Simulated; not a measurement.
Ionisation ladder of copper, from Cu XXIII to Cu XXIX. Each ion is in the ground configuration listed by NIST, and IE = E(next ion) - E(this ion), with E = 0 for the bare nucleus. All-electron calculation, Dirac Kohn-Sham, PBE, spin-unpolarised, spherical densities, finite nucleus; open shells fill j = l - 1/2 first; Fermi nuclear charge, rms radius 3.8823 fm. Program: a radial shooting solver on a logarithmic mesh with Libxc functionals.

[
 {"species": "Cu XXIII", "configuration": "[He] 2s2 2p3", "E (hartree)": "-1258.19421", "IE, Delta-SCF (eV)": "2038.5", "-e(HOMO) (eV)": "1979.3", "HOMO": "2p3/2", "IE, NIST (eV)": "2044", "kind": "semi-emp.", "error (eV)": "-5.5"},
 {"species": "Cu XXIV", "configuration": "[He] 2s2 2p2", "E (hartree)": "-1183.28043", "IE, Delta-SCF (eV)": "2183.7", "-e(HOMO) (eV)": "2122.7", "HOMO": "2p1/2", "IE, NIST (eV)": "2179", "kind": "semi-emp.", "error (eV)": "+4.3"},
 {"species": "Cu XXV", "configuration": "[He] 2s2 2p1", "E (hartree)": "-1103.02959", "IE, Delta-SCF (eV)": "2306.8", "-e(HOMO) (eV)": "2245.0", "HOMO": "2p1/2", "IE, NIST (eV)": "2307", "kind": "semi-emp.", "error (eV)": "-0.5"},
 {"species": "Cu XXVI", "configuration": "[He] 2s2", "E (hartree)": "-1018.25781", "IE, Delta-SCF (eV)": "2484.2", "-e(HOMO) (eV)": "2433.0", "HOMO": "2s1/2", "IE, NIST (eV)": "2479", "kind": "semi-emp.", "error (eV)": "+5.1"},
 {"species": "Cu XXVII", "configuration": "[He] 2s1", "E (hartree)": "-926.96539", "IE, Delta-SCF (eV)": "2583.8", "-e(HOMO) (eV)": "2534.9", "HOMO": "2s1/2", "IE, NIST (eV)": "2587.0", "kind": "theory", "error (eV)": "-3.2"},
 {"species": "Cu XXVIII", "configuration": "[He]", "E (hartree)": "-832.01256", "IE, Delta-SCF (eV)": "11112.9", "-e(HOMO) (eV)": "10892.0", "HOMO": "1s1/2", "IE, NIST (eV)": "11062.4", "kind": "theory", "error (eV)": "+50.4"},
 {"species": "Cu XXIX", "configuration": "1s1", "E (hartree)": "-423.62207", "IE, Delta-SCF (eV)": "11527.3", "-e(HOMO) (eV)": "11330.9", "HOMO": "1s1/2", "IE, NIST (eV)": "11567.6", "kind": "theory", "error (eV)": "-40.3"}
]

Reference values: NIST Atomic Spectra Database (exp. = measured, semi-emp. = semi-empirical, theory = theoretical value adopted there). Errors are taken from the NIST values before rounding. The ionisation energy per charge of the ion left behind rises most, in proportion, at Cu XXVIII ([He]), from 95.696 to 396.89 eV. Against the entries that are not theoretical the mean signed error is 0.0 % and the largest -0.3 %. Spin polarisation and multiplet splitting are left out, so open shells lie too high by an amount that depends on their filling.

Beside tabulated values, note that spin-unpolarised runs miss the spin-polarisation part of the exchange energy of open shells.

Run times: 7 timed runs behind this took 0.02 to 0.05 s of wall time each (median 0.04 s), on one thread (processor not recorded).
